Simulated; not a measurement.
Np4+, configuration [Rn] 5f3 (the NIST ground configuration).

Method: Dirac Kohn-Sham, LDA (Slater exchange, Perdew-Zunger correlation), spin-unpolarised, spherical densities, finite nucleus; open shells are shared between the two j in proportion to 2j + 1; Fermi nuclear charge, rms radius 5.7436 fm; computed with a radial shooting solver on a logarithmic mesh with Libxc functionals.

Energy parts (eV):
| part | energy |
|---|---|
| total | -784858.14 |
| kinetic | 965049.17 |
| electron-nucleus | -2025928.72 |
| Hartree | 288874.23 |
| exchange-correlation | -12852.83 |

Orbitals (lengths in bohr, moments of r in powers of bohr; <r^-3> diverges for s and p1/2; r(90%) holds 90 % of the orbital's charge):
orbital	occ.	eigenvalue (eV)	r(90%)	<r^4>	<r^-3>
1s1/2	2	-118687.6	0.0249	1.857e-07	-
2s1/2	2	-22294.18	0.0881	0.00002505	-
2p1/2	2	-21537.11	0.0762	0.00001424	-
2p3/2	4	-17502.75	0.0899	0.00002736	36730
3s1/2	2	-5678.151	0.214	0.0008906	-
3p1/2	2	-5327.298	0.206	0.0007518	-
3p3/2	4	-4395.291	0.232	0.001210	9149
3d3/2	4	-3830.306	0.207	0.0007632	1631
3d5/2	6	-3642.117	0.214	0.0008741	1247
4s1/2	2	-1485.347	0.451	0.01799	-
4p1/2	2	-1325.673	0.454	0.01823	-
4p3/2	4	-1081.061	0.505	0.02810	2428
4d3/2	4	-824.2483	0.512	0.02928	407.2
4d5/2	6	-779.3761	0.528	0.03297	302.8
4f5/2	6	-441.3785	0.534	0.03447	75.25
4f7/2	8	-429.5694	0.542	0.03651	70.33
5s1/2	2	-363.2560	0.922	0.3189	-
5p1/2	2	-300.3536	0.965	0.3800	-
5p3/2	4	-241.1517	1.08	0.5906	585.6
5d3/2	4	-148.3378	1.23	0.9806	81.78
5d5/2	6	-139.4839	1.27	1.116	59.97
5f5/2	1.28571	-42.1027	1.98	6.667	7.423
5f7/2	1.71429	-40.9935	2.02	7.244	6.810
6s1/2	2	-86.7754	2.00	6.958	-
6p1/2	2	-67.7298	2.21	10.45	-
6p3/2	4	-56.9900	2.49	16.76	104.1

The highest occupied level is 5f7/2 at -40.994 eV. The electron density at the nucleus is 6.725e+06 e/bohr^3. The density falls to 0.001 e/bohr^3 at r = 3.40 bohr.

The calculation behind this needed 0.22 s (wall time) on one thread (processor not recorded).
